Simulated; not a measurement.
C10H12CoF6O6⁻, that is cis-Co(H2O)2(tfac)2 with one electron more. Total charge -1; triplet. Geometry PBE-D4/def2-SVP, that of the neutral quartet; atoms count from 1.

```tsv
atom	x (Å)	y (Å)	z (Å)
Co1	0.1238	-0.4843	1.3458
O2	-0.5882	-2.3074	2.3344
H3	0.1934	-2.7817	1.9649
H4	-1.2968	-2.5357	1.6987
O5	1.0829	0.3572	3.1312
H6	0.2797	0.9046	3.2950
H7	1.6816	0.9918	2.6865
O8	-1.0709	-0.9598	-0.2173
C9	-1.8215	-0.0938	-0.7812
C10	-2.1933	-0.3567	-2.2217
C11	-2.2870	1.1025	-0.1619
C12	-1.9832	1.4760	1.1528
C13	-2.6200	2.7496	1.7359
F14	-3.4752	2.4301	2.7333
F15	-3.3062	3.4670	0.8193
F16	-1.6638	3.5500	2.2573
O17	-1.2304	0.8640	1.9846
H18	-2.1959	-1.4447	-2.4208
H19	-1.4097	0.1032	-2.8620
H20	-3.1651	0.0909	-2.5032
H21	-2.9439	1.7628	-0.7410
O22	1.4685	-1.8783	0.7504
C23	2.0954	-1.8251	-0.3626
C24	2.7315	-3.1105	-0.8375
C25	2.2129	-0.6508	-1.1552
C26	1.6971	0.6038	-0.7904
C27	1.7971	1.7579	-1.8055
F28	0.5676	1.9819	-2.3419
F29	2.6431	1.4986	-2.8285
F30	2.1983	2.8966	-1.2128
O31	1.0846	0.9294	0.2794
H32	1.9389	-3.8708	-1.0015
H33	3.3959	-3.5102	-0.0441
H34	3.3098	-2.9864	-1.7713
H35	2.7492	-0.7219	-2.1092
```

Single mean-field runs in def2-TZVP are fitted with def2-universal-jkfit. The charge -1 triplet is spin-contaminated (final ⟨S²⟩ up to 2.76, 2.00 for a pure state). The highest occupied level of the charge -1 triplet lies above zero (up to 0.47 eV). By energy differences its removal costs 1.41 eV (vertical, to the charge 0 quartet, at BLYP-D4/def2-TZVP).

Q: Estimate the Mulliken populations of the heavy atoms from the PBE0/def2-TZVP orbitals of the program.

A: 
| atom | charge (e) | spin (α − β) | d electrons |
| --- | --- | --- | --- |
| Co1 | 0.59 | 2.60 | 7.55 |
| O2 | -0.59 | 0.02 | – |
| O5 | -0.59 | 0.02 | – |
| O8 | -0.47 | 0.00 | – |
| C9 | 0.36 | -0.15 | – |
| C10 | -0.39 | 0.02 | – |
| C11 | -0.40 | 0.07 | – |
| C12 | 0.26 | -0.16 | – |
| C13 | 0.42 | 0.00 | – |
| F14 | -0.18 | 0.00 | – |
| F15 | -0.18 | 0.00 | – |
| F16 | -0.18 | 0.00 | – |
| O17 | -0.52 | 0.01 | – |
| O22 | -0.54 | 0.00 | – |
| C23 | 0.38 | -0.23 | – |
| C24 | -0.41 | 0.02 | – |
| C25 | -0.43 | 0.12 | – |
| C26 | 0.22 | -0.23 | – |
| C27 | 0.43 | -0.01 | – |
| F28 | -0.18 | 0.00 | – |
| F29 | -0.19 | 0.00 | – |
| F30 | -0.17 | 0.00 | – |
| O31 | -0.49 | -0.03 | – |
Mulliken values and Mayer orders depend strongly on the basis.

Q: Where does the spin sit?

A: Summed by element: Co 2.60, O 0.00, H -0.05, C -0.54, F -0.01, of 2 unpaired in all. Largest on single atoms: Co1 2.60, C26 -0.23, C23 -0.23.

Q: And the Mayer bond orders between bonded heavy atoms (over 0.3)?

A: Co1–O8 0.37 (2.02 Å); Co1–O17 0.40 (2.01 Å); Co1–O22 0.42 (2.03 Å); Co1–O31 0.40 (2.01 Å); O8–C9 1.49 (1.28 Å); C9–C10 0.98 (1.51 Å); C9–C11 1.27 (1.43 Å); C11–C12 1.39 (1.40 Å); C12–C13 1.05 (1.54 Å); C12–O17 1.35 (1.28 Å); C13–F14 1.14 (1.35 Å); C13–F15 1.12 (1.35 Å); C13–F16 1.15 (1.35 Å); O22–C23 1.37 (1.28 Å); C23–C24 0.97 (1.51 Å); C23–C25 1.32 (1.42 Å); C25–C26 1.36 (1.40 Å); C26–C27 1.06 (1.54 Å); C26–O31 1.39 (1.28 Å); C27–F28 1.13 (1.36 Å); C27–F29 1.11 (1.35 Å); C27–F30 1.14 (1.34 Å).
